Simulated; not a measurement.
RhPh(CO)4 (C₁₀H₅O₄Rh) was relaxed with r2SCAN-D4 (def2-SVP) in these states: neutral singlet, neutral triplet. The geometries follow in no particular order.

In the def2 sets Rh takes a core potential; there is no spin–orbit coupling.

A:

| atom | x (Å) | y (Å) | z (Å) |
| --- | --- | --- | --- |
| Rh1 | 1.255 | 0.815 | 1.169 |
| C2 | -0.139 | -0.110 | -0.146 |
| C3 | -1.296 | -0.724 | 0.364 |
| C4 | -2.234 | -1.311 | -0.493 |
| C5 | -2.043 | -1.286 | -1.876 |
| C6 | -0.909 | -0.657 | -2.395 |
| C7 | 0.032 | -0.069 | -1.540 |
| H8 | -1.488 | -0.743 | 1.440 |
| H9 | -3.123 | -1.787 | -0.068 |
| H10 | -2.777 | -1.743 | -2.545 |
| H11 | -0.749 | -0.614 | -3.477 |
| H12 | 0.896 | 0.432 | -1.984 |
| C13 | 2.404 | 1.797 | 2.394 |
| O14 | 3.055 | 2.399 | 3.116 |
| C15 | 2.661 | 0.446 | -0.128 |
| O16 | 3.483 | 0.186 | -0.883 |
| C17 | 0.983 | -0.703 | 2.359 |
| O18 | 0.832 | -1.631 | 3.014 |
| C19 | -0.026 | 2.247 | 0.931 |
| O20 | -0.815 | 3.059 | 0.746 |

B:

Cartesian coordinates in Å:
```
Rh 0.416 1.806 -0.347
C -0.006 -0.223 0.052
C -0.619 -0.516 1.281
C -1.025 -1.823 1.583
C -0.810 -2.856 0.668
C -0.194 -2.576 -0.555
C 0.202 -1.268 -0.862
H -0.786 0.270 2.026
H -1.504 -2.029 2.545
H -1.120 -3.878 0.907
H -0.022 -3.377 -1.280
H 0.668 -1.076 -1.834
C 0.375 3.786 -0.320
O 0.367 4.930 -0.332
C 1.772 1.420 -1.710
O 2.582 1.127 -2.461
C 1.681 1.668 1.269
O 1.683 1.515 2.413
C -1.258 1.631 -1.527
O -2.400 1.470 -1.516
```

Question: Judge from the bond lengths which geometry belongs to which state (an estimate).

Answer: A is the neutral singlet (Rh1–C19 1.936 Å, Rh1–C17 1.948 Å, Rh1–C13 1.945 Å); B is the neutral triplet (Rh1–C19 2.056 Å, Rh1–C17 2.056 Å, Rh1–C13 1.981 Å).

The restricted singlet is unstable towards broken spin symmetry in Hartree–Fock (as tested in another run); at r2SCAN-D4/def2-SVP this wasn't settled. At PBE0-D4/def2-TZVP a singlet lies 2.09 eV below the neutral triplet.

Cost: of two timed runs behind this (r2SCAN-D4/def2-SVP relaxation; inputs of 20 atoms), the shorter needed 39 s of wall time and the longer 3.7 min, on 4 threads of Intel Xeon 6975P-C. Launch command: `dft run in.yaml --threads 4 --pin off --events-out ev --progress --plain --max-ram 9574MiB`. The hosts were shared, so the times are rough. The program was a development build.
